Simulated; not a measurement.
Computed with an electronic-structure code on PBE0-D4/def2-TZVP structures; ΔE is electronic, products minus reactants. CCSD(T)/CBS adds triple-zeta CCSD(T) − MP2 to the extrapolated MP2 energy (def2 sets, frozen cores). Functionals use def2-TZVPP. B3LYP here is the variant with VWN-RPA as its local correlation; programs differ in this. For Mg outer-core shells are correlated without core-valence functions, which leaves a few kJ/mol of doubt a bond. One conformer a species, not always the lowest.

Reaction (formal exchange of groups at the Si–C bond): `C/C([SiH3])=C\N` + `C[O][Mg][SH]` → `[SiH3][O][Mg][SH]` + `CC(C)=CN`

`C/C([SiH3])=C\N`:

Cartesian coordinates in Å:
```
C 1.457 -0.040 0.341
C -0.029 0.113 0.159
Si -1.009 1.211 1.264
C -0.664 -0.570 -0.812
N -0.081 -1.471 -1.665
H 2.007 0.180 -0.584
H 1.850 0.636 1.103
H 1.728 -1.058 0.646
H -0.521 2.621 1.216
H -0.922 0.797 2.695
H -2.439 1.185 0.849
H -1.737 -0.470 -0.945
H -0.563 -1.682 -2.521
H 0.922 -1.454 -1.746
```

`C[O][Mg][SH]`:

Cartesian coordinates in Å:
```
C -1.760 -0.077 0.268
O -0.397 -0.140 0.081
Mg 1.339 -0.222 -0.157
S 3.598 -0.353 -0.462
H -2.029 0.631 1.065
H -2.280 0.249 -0.644
H -2.178 -1.054 0.548
H 3.705 0.967 -0.700
```

`[SiH3][O][Mg][SH]`:

Cartesian coordinates in Å:
```
Si -1.157 1.410 0.366
O -0.060 0.250 0.135
Mg 1.151 -1.038 -0.124
S 2.717 -2.664 -0.434
H -1.503 2.091 -0.916
H -2.419 0.856 0.937
H -0.653 2.451 1.308
H 1.923 -3.355 -1.271
```

`CC(C)=CN`:

```xyz
14

C     0.833   -0.612   -1.006
C     0.113   -0.134    0.215
C     0.530   -0.757    1.509
C    -0.824    0.818    0.190
N    -1.233    1.574   -0.903
H     1.850   -0.206   -1.060
H     0.930   -1.702   -0.994
H     0.328   -0.344   -1.938
H     0.394   -1.845    1.491
H     1.593   -0.580    1.716
H    -0.042   -0.360    2.350
H    -1.298    1.115    1.122
H    -2.208    1.830   -0.888
H    -0.967    1.205   -1.803
```

| level | ΔE (kJ/mol) | difference from CCSD(T)/CBS |
| --- | --- | --- |
| PBE-D4 | -157.3 | 22.3 |
| B3LYP-D4 | -167.7 | 11.9 |
| ωB97X-V | -169.4 | 10.2 |
| B2PLYP | -175.2 | 4.4 |
| PBE | -158.6 | 21.0 |
| r2SCAN | -170.2 | 9.4 |
| PBE0 | -165.8 | 13.8 |
| B3LYP | -169.9 | 9.7 |
| HF/def2-TZVPP | -184.5 | -4.9 |
| MP2/def2-TZVPP | -182.3 | -2.7 |
| CCSD/def2-TZVPP | -180.5 | -0.9 |
| CCSD(T)/def2-TZVPP | -178.4 | 1.2 |
| HF/def2-QZVPP | -185.8 | -6.2 |
| MP2/def2-QZVPP | -183.5 | -3.9 |
| HF/CBS(def2) | -185.9 | -6.3 |
| MP2/CBS(def2) | -183.5 | -3.9 |
| CCSD(T)/CBS | -179.6 | 0 |

Largest T1 diagnostic among the species: 0.012.

From PBE to PBE0 (25 % exact exchange), in def2-TZVPP and without D4, ΔE moves by −7.2 kJ/mol.

CCSD(T)/CBS has its own doubt, a few kJ/mol and more with outer-core shells, so smaller differences from it don't rank the levels.

Wall times of runs on species here (8 to 14 atoms): PBE-D4/def2-TZVPP single point (4 runs), 1.4 to 3 s each on 2 to 4 threads; PBE0-D4/def2-TZVPP single point (4 runs), 1.5 to 3.8 s each on 2 to 4 threads; wB97X-V/def2-TZVPP single point (4 runs), 4 to 11 s each on 2 to 4 threads; PBE0-D4/def2-TZVP relaxation (4 runs), 14 to 43 s each on 2 to 4 threads; PBE0-D4/def2-TZVP vibrational analysis (2 runs), 52 s to 2 min each on 2 threads; CCSD(T)/def2-TZVPP single point (4 runs), 23 s to 3.7 min each on 2 to 4 threads. The processor was Arm Neoverse V2 (where recorded). Some hosts were shared with other jobs. The program was a development build.
